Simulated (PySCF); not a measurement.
The aim was a calculation of silicon monoxide (OSi), singlet, at a GFN2-xTB geometry with PBE0/aug-cc-pVDZ run with PySCF.

Here is a job for PySCF.
```python
from pyscf import gto, scf, dft

mol = gto.Mole()
mol.atom = '''
    Si   -0.00000000   -0.00000000   -0.54858235
    O     0.00000000    0.00000000    0.96001912
'''
mol.basis = 'aug-cc-pvdz'
mol.verbose = 3
mol.build()

mf = dft.RKS(mol)
mf.xc = '0.25*HF + PBE, PBE'
mf.kernel()
```

The log (banner, timings and long lists left out):

```
converged SCF energy = -371.662083806741
```

Task: What went wrong, and how is it mended?

Result: The exchange weights add up to more than one. The run ends without an error, but with the wrong result: -371.66208 Eh against -364.51981 Eh for the correct input (-7.14 Eh). Signs: functional in use 0.25*HF + PBE, PBE in place of pbe0. Mend: '0.25*HF + 0.75*PBE, PBE'.
```diff
 mf = dft.RKS(mol)
-mf.xc = '0.25*HF + PBE, PBE'
+mf.xc = 'pbe0'
 mf.kernel()
```
